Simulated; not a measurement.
The selenium ion Se2+, configuration [Ar] 3d9 4s2 4p2 4d1 (not the ground configuration).

Calculated with a radial shooting solver on a logarithmic mesh with Libxc functionals: Dirac Kohn-Sham, OLYP, spin-unpolarised, spherical densities, point nucleus; open shells fill j = l - 1/2 first.

Energy parts (eV):
total: -66052.216
kinetic: 67645.875
electron-nucleus: -158319.612
Hartree: 27003.257
exchange-correlation: -2381.736

Orbitals (lengths in bohr, moments of r in powers of bohr):
orbital,occ.,eigenvalue (eV),<r^2>,small-component weight
1s1/2,2,-12541.67,0.002617,1.52e-02
2s1/2,2,-1651.291,0.04519,2.98e-03
2p1/2,2,-1486.051,0.03484,2.97e-03
2p3/2,4,-1444.305,0.03630,2.91e-03
3s1/2,2,-253.4617,0.3717,7.20e-04
3p1/2,2,-196.7541,0.3864,6.71e-04
3p3/2,4,-190.7215,0.3998,6.54e-04
3d3/2,4,-92.9839,0.4468,5.41e-04
3d5/2,5,-92.0271,0.4522,5.36e-04
4s1/2,2,-43.0788,2.923,1.25e-04
4p1/2,2,-30.2129,3.818,9.76e-05
4p3/2,0,-29.5906,3.931,9.52e-05
4d3/2,1,-12.8223,9.322,4.51e-05
4d5/2,0,-12.7738,9.398,4.49e-05
5s1/2,0,-12.7329,18.22,2.69e-05
5p1/2,0,-9.8730,25.09,2.02e-05
5p3/2,0,-9.7717,25.57,1.99e-05

The highest occupied level is 4d3/2 at -12.822 eV. The configuration is held as typed, so some empty levels lie below it. The density falls to 0.001 e/bohr^3 at r = 3.96 bohr.

Time and hardware: the calculation behind this took 0.14 s (wall time) on one thread (processor not recorded).
